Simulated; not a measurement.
Values are calculated unless marked as measured or tabulated.
Charge is removed step by step from the 6s down level of the hassium ion Hs15+, starting from [Xe] 4f14 5d10 5f7 6s(up 1, down 1) 6p6. Level of theory: non-relativistic Kohn-Sham, PBE, spin-polarised, spherical densities, point nucleus; open shells are filled with parallel spins first (spin-orbit coupling, left out, can overturn this in heavy ions); relativity is left out, which matters for an element this heavy (a radial shooting solver on a logarithmic mesh with Libxc functionals).

\begin{tabular}{lrrr}
removed (e) & E - E(0) (eV) & eigenvalue (eV) & E minus straight line (eV) \\ \hline
0 & 0.000 & -313.61 & 0.000 \\
0.25 & 79.020 & -318.55 & -1.853 \\
0.5 & 159.27 & -323.49 & -2.471 \\
0.75 & 240.76 & -328.43 & -1.853 \\
1 & 323.49 & -333.38 & 0.000 \\
\end{tabular}

Removing the whole electron costs 323.49 eV by Delta-SCF, against 313.61 eV from minus the eigenvalue at the starting occupation. Slater's transition state (half an electron removed) gives 323.49 eV. Integrating minus the eigenvalue over the occupation (Janak's theorem) gives 323.49 eV. The mean slope of the eigenvalue, de/dn, is 19.8 eV per electron.

Run times: 5 timed runs behind this took 0.24 to 0.25 s of wall time each (median 0.24 s), on one thread (processor not recorded).
